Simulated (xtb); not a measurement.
xtb input:

```bash
xtb mol.xyz --gfn 1 --sp --chrg 0 --uhf 0
```
mol.xyz:
```
3

Al    -0.00000000    -0.00000000    -0.06497518
O     -0.00000000    -0.00000000    -1.66227602
F      0.00000000     0.00000000     1.57143173
```

**Question.** Which total energy does the run end on?

**Answer.** -11.19232 Eh (GFN1-xTB).
